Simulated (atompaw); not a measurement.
Mn PAW (atompaw): all-electron and pseudo phase curves

* Element: manganese
* Generator: atompaw 4.2.0.5
* Type: PAW
* Functional: LDA (PW92)
* Relativity: scalar-relativistic
* Frozen core: [Ne]
* Valence charge: 15
* Reference configuration: 3s2 3p6 3d6 4s1 4p0
* Partial waves: 3s (bound): rc 1.55 bohr; 4s (bound): rc 1.45 bohr; 3p (bound): rc 1.00 bohr; 4p (bound, empty): rc 1.55 bohr; 3d (bound): rc 1.55 bohr; 3d channel at 3.15 Ry: rc 1.55 bohr
* Local potential: bessel scheme, radius 1.15 bohr
* Core correction: smooth core density matched at 0.90 bohr
* Augmentation charge: sinc compensation charge, radius 1.12 bohr; PAW radius 1.55 bohr; waves and projectors: custom polynom2 7 10 vanderbiltortho

The phase is arctan(r·u′/u) with u = r·R(r), unwrapped; energies in Ry, scanned from -8 to 5 Ry. A pole is an energy at which the radial function vanishes at the test radius. The pseudo phase is shifted by a multiple of π to meet the all-electron one at the reference energy, and phase errors are pseudo minus all-electron; the curves can meet again beyond the range given. Levels narrower than the energy grid can be missing from the lists of poles.

| channel | radius (bohr) | reference energy (Ry) | poles, all-electron | poles, pseudo | unbroken range about the reference energy with phases within 0.05 rad | phase error 1 Ry above the reference energy (rad) |
| --- | --- | --- | --- | --- | --- | --- |
| s | 1.56 | -0.32 | -5.33 | -5.33 | below 3.1 | -0.001 |
| p | 1.56 | -0.07 | -2.85 | -2.85 | the whole range | +0.000 |
| d | 1.56 | -0.27 | 1.08 | 1.09 | the whole range | +0.001 |

Phases in the p channel:

| E (Ry) | all-electron | pseudo |
| --- | --- | --- |
| -8.00 | 1.292 | 1.291 |
| -7.76 | 1.283 | 1.283 |
| -7.52 | 1.274 | 1.274 |
| -7.28 | 1.264 | 1.263 |
| -7.04 | 1.252 | 1.251 |
| -6.80 | 1.238 | 1.238 |
| -6.56 | 1.222 | 1.222 |
| -6.32 | 1.203 | 1.202 |
| -6.08 | 1.179 | 1.179 |
| -5.84 | 1.150 | 1.150 |
| -5.60 | 1.112 | 1.112 |
| -5.36 | 1.061 | 1.061 |
| -5.12 | 0.987 | 0.987 |
| -4.88 | 0.872 | 0.872 |
| -4.64 | 0.674 | 0.673 |
| -4.40 | 0.295 | 0.295 |
| -4.16 | -0.334 | -0.334 |
| -3.92 | -0.899 | -0.899 |
| -3.68 | -1.211 | -1.211 |
| -3.44 | -1.379 | -1.379 |
| -3.20 | -1.480 | -1.480 |
| -2.96 | -1.547 | -1.547 |
| -2.72 | -1.596 | -1.596 |
| -2.48 | -1.633 | -1.633 |
| -2.24 | -1.664 | -1.664 |
| -2.00 | -1.689 | -1.689 |
| -1.76 | -1.712 | -1.712 |
| -1.52 | -1.731 | -1.731 |
| -1.28 | -1.750 | -1.750 |
| -1.04 | -1.767 | -1.767 |
| -0.80 | -1.784 | -1.784 |
| -0.56 | -1.800 | -1.800 |
| -0.32 | -1.817 | -1.817 |
| -0.08 | -1.833 | -1.833 |
| 0.16 | -1.850 | -1.850 |
| 0.40 | -1.868 | -1.868 |
| 0.64 | -1.886 | -1.886 |
| 0.88 | -1.906 | -1.906 |
| 1.12 | -1.928 | -1.928 |
| 1.36 | -1.951 | -1.951 |
| 1.60 | -1.976 | -1.976 |
| 1.84 | -2.005 | -2.004 |
| 2.08 | -2.036 | -2.036 |
| 2.32 | -2.072 | -2.072 |
| 2.56 | -2.114 | -2.113 |
| 2.80 | -2.161 | -2.160 |
| 3.04 | -2.217 | -2.215 |
| 3.28 | -2.283 | -2.280 |
| 3.52 | -2.362 | -2.358 |
| 3.76 | -2.456 | -2.451 |
| 4.00 | -2.570 | -2.562 |
| 4.24 | -2.706 | -2.695 |
| 4.48 | -2.866 | -2.849 |
| 4.72 | -3.045 | -3.024 |
| 4.96 | -3.236 | -3.210 |

Run time: the atompaw run behind this took 3.8 s on one thread (processor not recorded).
